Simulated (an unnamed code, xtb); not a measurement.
One start relaxed at several levels (xtb for GFN2-xTB, else the unnamed code in def2-TZVP; the unnamed code runs unrestricted): [Ge3]+, start arrangement: linear chain.

```xyz
3

Ge    -0.7210    -1.5284    -1.6088
Ge     0.0000     0.0000     0.0000
Ge     0.7210     1.5284     1.6088
```
Charge +1, spin multiplicity 2.

The start has about D∞h symmetry, which a relaxation tends to keep; saddle points are then followed down their imaginary modes, and whether a run stops on one can hang on numerical noise. Bonds are judged by distance (1.2 times the sum of covalent radii, 1.32 for bridging hydrogen, 1.5 where pieces are held stiffly; atoms across a flat four-ring of two O, N, S or halogen bridges, and doubly bridged s-block atoms, are not joined).

The multiplicity alone is fixed; the levels may sit in different spatial states.

```
level                         first stationary point  lowering from it (kcal/mol)                                   final structure  point group  Ge–Ge bonds (Å)  lowest mode (cm⁻¹)  rough cost (core-s, shared machine)
-----------  ---------------------------------------  ---------------------------  ------------------------------------------------  -----------  ---------------  ------------------  -----------------------------------
GFN2-xTB            saddle of order 2, 51i, 51i cm⁻¹                          6.2    network as at the start; a bent chain Ge–Ge–Ge          C2v            2.399                  61                                    -
PBE0-D3(BJ)  very flat minimum (lowest mode 6i cm⁻¹)                          0.0  network as at the start; a linear chain Ge–Ge–Ge     near D∞h   2.365 to 2.385                  6i                                  300
```

The multiplicity was held at 2; other spin states were not compared, and one may lie lower.
GFN2-xTB: This xTB method has no spin polarisation; the multiplicity only sets the occupations.
PBE0-D3(BJ): Another start of this set ends 9.82 kcal/mol lower at this level (planar, 3 bonds (3 Ge with 2 neighbours); C2v).
PBE0-D3(BJ): This linear structure has bending modes that are not degenerate, as happens for one component of a Π or Δ state; one real determinant describes such a state only in part.
PBE0-D3(BJ): The chain ends with slightly unequal bonds and a dipole of 0.12 D, so it has lost its inversion centre and is strictly C∞v.
PBE0-D3(BJ): <S²> is 1.09 against 0.75 for a pure state, so the energy is that of a mixture of spin states.
